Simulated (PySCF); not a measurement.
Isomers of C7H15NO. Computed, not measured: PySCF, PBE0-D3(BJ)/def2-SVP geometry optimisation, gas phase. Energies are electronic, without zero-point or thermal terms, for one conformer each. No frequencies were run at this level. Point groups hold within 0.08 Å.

Problem. Order them by energy at this level, lowest first, and give relative energies in kcal/mol.
A. `[CH3:1][CH2:2][C:3](=[O:4])[N:5]([CH2:6][CH3:7])[CH2:8][CH3:9]` with C1–C2–C3–O4 6°, C2–C3–N5–C6 0°, C3–N5–C6–C7 95°, C3–N5–C8–C9 88°
B. `[CH3:1][CH2:2][CH2:3][CH2:4][N:5]([CH3:6])[C:7]([CH3:8])=[O:9]` with C1–C2–C3–C4 180°, C2–C3–C4–N5 -178°, C3–C4–N5–C6 83°, C4–N5–C7–C8 -3°
C. `[CH3:1][CH2:2][CH2:3][N:4]([CH3:5])[C:6](=[O:7])[CH2:8][CH3:9]` with C1–C2–C3–N4 56°, C2–C3–N4–C5 67°, C3–N4–C6–O7 -5°, N4–C6–C8–C9 -178°
D. `[CH2:1]=[N:2][C:3]([CH3:4])([CH3:5])[O:6][CH:7]([CH3:8])[CH3:9]` with C1–N2–C3–C4 103°, N2–C3–O6–C7 -77°, C3–O6–C7–C8 143°

Solution. A (0.0), C (1.3), B (2.4), D (33.6).

As drawn, the lowest has a C=O bond and a C(=O)–N unit, which the highest lacks; the highest has a C=N bond, which the lowest lacks. Neighbours under 2.5 kcal/mol apart (CCC(=O)N(CC)CC and CCCN(C)C(=O)CC; CCCN(C)C(=O)CC and CCCCN(C)C(C)=O) can change places with a better method, another conformer or zero-point energy.

```
          SMILES      E (Eh)  E rel (kcal/mol)  dipole (D)  point group       A, B, C (MHz)
  CCC(=O)N(CC)CC  -405.02308               0.0        3.57           C1   1934, 1218, 835.9
  CCCN(C)C(=O)CC  -405.02102               1.3        3.44           C1   2555, 1013, 885.7
  CCCCN(C)C(C)=O  -405.01927               2.4        3.88           C1  3001, 744.9, 653.8
C=NC(C)(C)OC(C)C  -404.96956              33.6        1.20           C1    2189, 1287, 1028
```

Time and hardware: 4 timed runs behind this (PBE0-D3(BJ)/def2-SVP geometry optimisation; inputs of 24 atoms) took 3.7 to 8.5 min of wall time each, on one thread of various AMD EPYC, Arm Neoverse and Intel Xeon processors. The hosts were shared with other jobs, which can slow a run.
